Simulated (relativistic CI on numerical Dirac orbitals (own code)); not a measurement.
Bk⁸⁺: q coefficients and field-shift factors

Method of calculation: Dirac-Coulomb-Breit CI, orbitals from a KLI potential per configuration, derivatives by finite differences, unscaled Slater integrals, QED left out (own radial code, finite nucleus).

Configuration list (outside the closed core [Xe] 4f14 5d10 6s2): 5f6.6p3. The list is cut by size and lacks configurations that can hold low levels.

With x = (α/α₀)² − 1 an excitation energy changes as ω = ω₀ + qx; K = 2q/ω₀ is the relative enhancement. Terms are leading LS components, so labels can repeat. The field-shift factor is F = δν/δ⟨r²⟩ for the transition from the lowest level.

Lowest level 5f6.6p3 8D°_3/2.

```
            Level  ω₀ (cm⁻¹)  q (cm⁻¹)  F (GHz/fm²)
  5f6.6p3 8D°_5/2     4771.6      5165         1.32
 5f6.6p3 10F°_7/2     9696.5      9366         2.14
 5f6.6p3 10F°_9/2    14021.1     12590         2.68
 5f6.6p3 8G°_15/2    16544.4     12690          5.9
5f6.6p3 10F°_11/2    16846.3     14500         3.49
5f6.6p3 10F°_13/2    17629.3     14530         4.71
  5f6.6p3 6G°_3/2    21026.7    -10960         3.91
  5f6.6p3 8F°_1/2    22719.1     451.4         4.13
  5f6.6p3 6G°_5/2    25714.7     -2384         6.91
  5f6.6p3 8F°_3/2    26355.3      5088            6
  5f6.6p3 8F°_5/2    28832.4      7047         7.23
  5f6.6p3 6G°_7/2    29971.7      3007         8.24
  5f6.6p3 6G°_3/2    30616.0      2087         5.35
```

At this charge configurations can still be misplaced by up to about 7 % of their energy. Terms inside the open d or f shell come out 10 to 20 % too wide with unscaled integrals. Levels and lines within the n = 5 or 6 shells can be off by up to 10 % or somewhat more, and those that change n by about 2 %, since core polarisation is missing.

Question: Which transition from the lowest level has the largest |K|?

Answer: 5f6.6p3 8D°_5/2 at 4771.6 cm⁻¹, K = 2.16.
